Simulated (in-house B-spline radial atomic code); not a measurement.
Whole-atom quantities along the 43-electron series, configuration 1s2 2s2 2p6 3s2 3p6 3d10 4s2 4p6 4d3/2(4) 4d5/2(3). Breit and QED terms are first order and not part of the total energy; the density at the nucleus is averaged over the nuclear charge. Computed with an all-electron radial atomic-structure program (B-spline basis): Dirac-Hartree-Fock, jj configuration that fills j = l - 1/2 first, finite nuclei.

```
  ion   Z  E/Z² (Eh)  Σ<r²> (bohr²)  n(0)/Z³ (bohr⁻³)  Lamb diamagnetic shielding (ppm)  repulsion over attraction  Breit energy (eV)  self-energy (eV)  vacuum polarisation (eV)
Lu28+  71    -2.8164         4.5447            2.8694                           8419.83                    0.10734             395.84            325.61                   -56.198
Hf29+  72    -2.8311         4.3498            2.9864                           8585.68                    0.10588             415.31            343.39                   -60.125
Ta30+  73    -2.8457         4.1671            3.1049                           8753.29                    0.10444             435.46            361.96                   -64.292
 W31+  74    -2.8603         3.9955            3.2274                           8922.73                    0.10303             456.31            381.37                   -68.717
Re32+  75    -2.8747         3.8341            3.3589                            9094.1                    0.10164             477.89            401.64                    -73.42
Os33+  76    -2.8891         3.6822            3.4883                           9267.41                    0.10028              500.2            422.81                   -78.404
Ir34+  77    -2.9034         3.5388            3.6374                           9442.87                   0.098938             523.27            444.91                   -83.715
Pt35+  78    -2.9177         3.4035            3.7861                           9620.43                   0.097617             547.11            467.99                   -89.345
Au36+  79     -2.932         3.2757            3.9468                           9800.25                   0.096318             571.75            492.09                   -95.331
Hg37+  80    -2.9462         3.1546            4.1109                           9982.37                   0.095038              597.2            517.26                   -101.68
Tl38+  81    -2.9604           3.04            4.2894                             10167                   0.093778             623.49            543.55                   -108.44
Pb39+  82    -2.9746         2.9312             4.473                             10354                   0.092537             650.64            570.99                   -115.61
Bi40+  83    -2.9887          2.828            4.6687                           10543.8                   0.091314             678.66            599.64                   -123.23
Po41+  84    -3.0029         2.7299            4.8666                           10736.2                    0.09011             707.59            629.55                   -131.31
At42+  85    -3.0172         2.6366            5.1033                           10931.6                    0.08892             737.46            660.76                   -139.96
Rn43+  86    -3.0314         2.5479            5.2744                           11129.5                   0.087752             768.23            693.32                   -148.98
Fr44+  87    -3.0457         2.4632            5.5231                           11330.9                   0.086595             800.03            727.32                   -158.72
Ra45+  88      -3.06         2.3826            5.7753                           11535.6                   0.085454             832.82            762.84                   -169.05
Ac46+  89    -3.0744         2.3056            6.0851                             11744                   0.084325             866.67            799.96                   -180.15
Th47+  90    -3.0888         2.2321            6.3174                           11955.1                   0.083216             901.53             838.7                   -191.71
```

With what power of Z does the column «Breit energy (eV)» change over this range?

A fit of the logarithm of its size against log Z from Z = 71 to 90 has slope 3.47.

Time and hardware: 20 timed runs behind this needed 0.41 to 1.4 s of wall time each (median 0.58 s), on one thread (processor not recorded).
